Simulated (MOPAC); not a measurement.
B-C bond lengths (Å) of neutral closed-shell molecules, written as SMILES: in each the longest such bond at B3LYP-D3(BJ)/def2-TZVP (unnamed code), beside the same bond after optimisation at PM6 (MOPAC) from that structure, whose symmetry is kept, so that a structure may be a saddle point there. def2-TZVP carries scalar-relativistic core potentials past Kr. B3LYP-D3(BJ)/def2-TZVP serves to compare with and is no measurement.

The rows were drawn at random among computed neutral closed-shell members with both values; the withheld row is one of them. Species whose geometry shows other bonds than their SMILES are left out. Runs that failed or changed their bonding are left out, and none for the size of its difference.

| species | PM6 (MOPAC) (x) | B3LYP-D3(BJ)/def2-TZVP (y) |
|---|---|---|
| CB(O)C [dimethylborinic acid] | 1.580 | 1.578 |
| C=CB(C)C=C | 1.574 | 1.572 |
| C#CB(Cl)Cl | 1.499 | 1.504 |
| CB(I)I | 1.546 | 1.552 |
| CB(C)NC [N-dimethylboranylmethanamine] | 1.588 | 1.584 |
| C=CCB(O)O [prop-2-enylboronic acid] | 1.576 | 1.579 |
| C=CB(O)C=C [bis(ethenyl)borinic acid] | 1.567 | 1.565 |

Question: Fit y = a + b·x by least squares, and use it for CB(C)Cl [chloro(dimethyl)borane], where PM6 (MOPAC) gives 1.561 Å.

Answer: Means: x 1.56143, y 1.56200. Sums about the means: Sxx 0.0055877, Sxy 0.005047. Slope b = Sxy/Sxx = 0.9032, intercept a = mean y - b·mean x = 0.1517; the rows scatter about the line by 0.0025 (root mean square), r² = 0.99. A constant shift would give 1.562 Å. Prediction for CB(C)Cl [chloro(dimethyl)borane]: 1.562 Å. The length at B3LYP-D3(BJ)/def2-TZVP is 1.559 Å, so the fit misses by +0.003 Å, against +0.002 Å without it. The fit is meant for species like these alone.
